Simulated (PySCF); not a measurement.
Labels have come off several samples. The candidates:

A. `CO[C@@]1(F)C[SiH2]1`
B. SMILES N#Cc1nnco1
C. SMILES COC(F)=C(C)C

Spectrum 1. $^{1}$H NMR (500 MHz, computed): δ 3.85 (s, 3H), 1.72 (s, 3H), 1.68 (s, 3H). $^{13}$C{$^{1}$H} NMR (computed): δ 164.0 (C), 91.7 (C), 56.5 (CH3), 17.8 (CH3), 17.2 (CH3).

Spectrum 2. $^{1}$H NMR (500 MHz, computed): δ 8.48 (s, 1H). $^{13}$C{$^{1}$H} NMR (computed): δ 159.7 (CH), 150.7 (C), 112.9 (C).

Spectrum 3. $^{1}$H NMR (500 MHz, computed): δ 3.68 (s, 3H), 3.33 (m, 1H), 3.13 (m, 1H), 1.08 (m, 1H), 0.98 (m, 1H). $^{13}$C{$^{1}$H} NMR (computed): δ 116.8 (C), 53.2 (CH3), 6.1 (CH2).

Theoretical values (PySCF 2.14.0 with density-fitted response routines): GFN2-xTB structure, B3LYP/pcJ-1 coupling constants, shielding tensors at PBE0/pcSseg-1 (GIAO). A single conformation, non-relativistic Hamiltonian, in vacuum, fast rotation and ring inversion assumed for equivalent nuclei.

Referencing at the same level of theory: TMS for $^{1}$H (31.72 ppm) and $^{13}$C (186.93 ppm). Multiplet labels drop J under 1 Hz and among equivalent protons, and merge close values. Unscaled 3J(H,H) run several per cent high. Splittings of carbon signals by F and P are missing where no couplings were computed. Where no couplings were computed, multiplicities follow the n + 1 count of equivalent neighbours, and m marks all less simple cases (inequivalent or close neighbours, rings, F or P nearby). Shifts are as computed. Against solution values, carbons near 30 ppm lie about +3 ppm off and those near 130 ppm about +5 ppm. Of 1211 compounds with measured shifts, 218 miss one by over three times the rms of a fit or turn the order of signals round; such compounds aren't used in these exercises.

Question: Which spectrum belongs to which compound?

Answer: 1–C, 2–B, 3–A.

- Spectrum 1 (C): 5 $^{13}$C signals; δC 164.0 is an alkene carbon bearing oxygen; δC 91.7 is a β carbon of an enol-ether or enamine type C=C.
- Spectrum 2 (B): 3 $^{13}$C signals; δC 112.9 is a nitrile carbon; δH 8.48 is the hydrogen on an aromatic CH between two ring heteroatoms.
- Spectrum 3 (A): 3 $^{13}$C signals; δC 116.8 is a three-membered-ring carbon; δC 53.2 is a methyl carbon bonded to O.

Wall times: PBE0/pcSseg-1 NMR shielding (3 runs, 8 to 16 atoms), 9.2 to 29 s each; B3LYP/pcJ-1 indirect spin-spin coupling (8 atoms), 35 s. They ran on one thread of Arm Neoverse V1 or Intel Xeon at 2.7 GHz (where recorded). The times give a sense of scale, and aren't a controlled comparison. Some hosts were shared with other jobs, which can slow a run.
